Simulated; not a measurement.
Reactions of C2H7AlSi, SMILES `C=C[SiH2][AlH2]`.

Isolated molecules relaxed with PBE0-D4/def2-TZVP; ΔE leaves out vibrations. CBS: MP2 limit from def2 TZ/QZ plus the TZ coupled-cluster correction, frozen cores. This one scheme is used for every species, atoms too. Functionals use def2-TZVPP. No spin–orbit coupling; open shells (•) take unrestricted orbitals. Spin–orbit coupling would lower the free atoms: a little for Al, C, Si. Elements past krypton have def2 core potentials. Bonds to Ge, Te are less sure, by a few kJ/mol each and by 10 to 20 or more in all where they break to atoms, as the def2 sets lack core-valence functions. Scalar relativity is left out up to krypton. One conformer a species, not always the lowest. Close contacts that the SMILES don't draw, and that count in the energies: H···Al 1.82 Å in `[AlH2][SiH2][O][AlH][SiH3]`.

| reaction | r2SCAN-D4 (kcal/mol) | ωB97M-V (kcal/mol) | B2PLYP (kcal/mol) | CCSD(T)/CBS(def2) (kcal/mol) |
| --- | --- | --- | --- | --- |
| `C=C[SiH2][AlH2]` + `[SH][GeH3]` → `C=C[SiH2][S][GeH3]` + `[AlH3]` | -15.3 | -17.7 | -15.2 | -16.8 |
| `C=C[SiH2][AlH2]` → Al• + 2 C• + 7 H• + Si• | 875.3 | 874.2 | 863.3 | 874.4 |
| `C=C[SiH2][AlH2]` + H₂ → `[AlH2][SiH3]` + `C=C` | -4.9 | -6.1 | -7.0 | -5.6 |
| `C=C[SiH2][AlH2]` + `NC(O)=S` → `NC(=S)[O][AlH2]` + `C=C[SiH3]` | -25.0 | -27.0 | -27.7 | -26.5 |
| `C=C[SiH2][AlH2]` + `BO` → `BOC=C` + `[AlH2][SiH3]` | 12.5 | 13.1 | 12.7 | 14.4 |
| `C=C[SiH2][AlH2]` + `CC[TeH]` → `[AlH2][CH2]C[TeH]` + `C=C[SiH3]` | 3.1 | 0.9 | 2.0 | 2.3 |
| `C=C[SiH2][AlH2]` → `C=[CH][AlH2]` + `[SiH2]` | 59.8 | 51.5 | 52.3 | 54.2 |
| `C=C[SiH2][AlH2]` + H₂O → `[OH][AlH2]` + `C=C[SiH3]` | -33.7 | -35.6 | -36.2 | -33.5 |
| `C=C[SiH2][AlH2]` + H₂ → `[AlH3]` + `C=C[SiH3]` | -2.3 | -5.8 | -5.7 | -3.9 |
| `C=C[SiH2][AlH2]` + `[OH][AlH][SiH3]` → `[AlH2][SiH2][O][AlH][SiH3]` + `C=C` | -39.3 | -36.9 | -32.2 | -36.0 |

Largest T1 diagnostic: 0.018, for Al•.

Wall times of runs on species here (2 to 13 atoms): PBE0-D4/def2-TZVPP single point (20 runs), 0.05 to 7 s each on 2 to 4 threads, plus one NVIDIA H100 GPU for one of the runs; PBE0-D4/def2-TZVP vibrational analysis (19 runs), 0.15 s to 5 min each on 2 to 4 threads, plus one NVIDIA H100 GPU for one of the runs. They ran on various AMD EPYC and Arm Neoverse processors (where recorded). Some hosts and some GPUs were shared with other jobs. The program was a development build.
